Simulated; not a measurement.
Results of a calculation; reference values are marked as such.
Species: Ta II. Configuration: [Xe] 4f14 5d3 6s1. Code: a radial shooting solver on a logarithmic mesh with Libxc functionals. Model: Dirac Kohn-Sham, PW91, spin-unpolarised, spherical densities, finite nucleus; open shells fill j = l - 1/2 first; Fermi nuclear charge, rms radius 5.3507 fm.

Normalised radial functions P(r) = r R(r) (large component), r in bohr:

r           5p3/2   4f5/2    5d3/2
0.00126    0.0015  0.0000   0.0000
0.001708   0.0026  0.0000   0.0000
0.002314   0.0046  0.0000   0.0001
0.003137   0.0081  0.0000   0.0001
0.004251   0.0139  0.0000   0.0003
0.005761   0.0237  0.0000   0.0006
0.007808   0.0394  0.0000   0.0013
0.01058    0.0637  0.0001   0.0028
0.01434    0.0990  0.0003   0.0059
0.01944    0.1456  0.0009   0.0123
0.02634    0.1977  0.0027   0.0247
0.0357     0.2375  0.0075   0.0472
0.04838    0.2315  0.0200   0.0841
0.06557    0.1391  0.0505   0.1355
0.08958   -0.0581  0.1207   0.1895
0.1214    -0.2738  0.2564   0.2074
0.1645    -0.3346  0.4840   0.1404
0.223     -0.0921  0.7925  -0.0318
0.3022     0.3305  1.0996  -0.2368
0.4096     0.5093  1.2677  -0.3148
0.5551     0.1481  1.2025  -0.1510
0.7523    -0.5174  0.9456   0.1951
1.02      -0.9638  0.6210   0.5406
1.382     -0.9249  0.3378   0.7244
1.873     -0.5736  0.1485   0.7030
2.538     -0.2351  0.0507   0.5398
3.44      -0.0600  0.0125   0.3283
4.662     -0.0083  0.0019   0.1485
6.318     -0.0005  0.0002   0.0474
8.563     0.0000  0.0000   0.0083

5p3/2: eigenvalue -43.888 eV, 3 radial nodes at r = 0.0827, 0.239, 0.596 bohr, <r> = 1.33 bohr, 90 % of the charge inside 1.95 bohr. 4f5/2: eigenvalue -32.603 eV, 0 radial nodes, <r> = 0.634 bohr, 90 % of the charge inside 1.06 bohr. 5d3/2: eigenvalue -10.728 eV, 2 radial nodes at r = 0.213, 0.641 bohr, <r> = 2.07 bohr, 90 % of the charge inside 3.30 bohr.

Time and hardware: the calculation behind this took 3.9 s on one thread (processor not recorded).
